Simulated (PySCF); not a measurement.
C₂H₅S, charge -1, singlet, geometry from GFN2-xTB (a state made from the parent by changing its charge); B3LYP/6-31+G*, IEF-PCM(water) run with PySCF.

This input is right and runs as meant.

The PySCF input:
```python
from pyscf import gto, scf, dft, solvent

mol = gto.Mole()
mol.atom = '''
    C     1.591791   -0.330972   -0.079150
    C     0.130082   -0.749452   -0.192358
    S    -1.003343    0.614645    0.154369
    H     1.792451    0.037144    0.926514
    H     2.268076   -1.167508   -0.291852
    H     1.798903    0.476465   -0.780779
    H    -0.071848   -1.570313    0.512938
    H    -0.065345   -1.127565   -1.207675
'''
mol.basis = '6-31+g*'
mol.charge = -1
mol.spin = 0
mol.verbose = 3
mol.build()

mf = dft.RKS(mol)
mf.xc = 'b3lyp'
mf = mf.PCM()
mf.with_solvent.method = 'IEF-PCM'
mf.with_solvent.eps = 78.3553
mf.kernel()
```

It converges to -477.54659 Eh.

Edit:
```diff
 mf.xc = 'b3lyp'
-mf = mf.PCM()
-mf.with_solvent.method = 'IEF-PCM'
-mf.with_solvent.eps = 78.3553
+mf.PCM()
 mf.kernel()
```

**Question.** What does the program do after this edit?

**Answer.** mf.PCM() returns a new object, which wasn't kept. The run ends without an error, but with the wrong result: -477.44355 Eh against -477.54659 Eh for the correct input (64.7 kcal/mol).

Edit:
```diff
 mf = mf.PCM()
-mf.with_solvent.method = 'IEF-PCM'
+mf.with_solvent.method = 'IEFPCM-SMD'
 mf.with_solvent.eps = 78.3553
```

**Question.** What does the program do after this edit?

**Answer.** The model's name is misspelt. The run stops with an error: `RuntimeError: Unknown implicit solvent model: IEFPCM-SMD`.
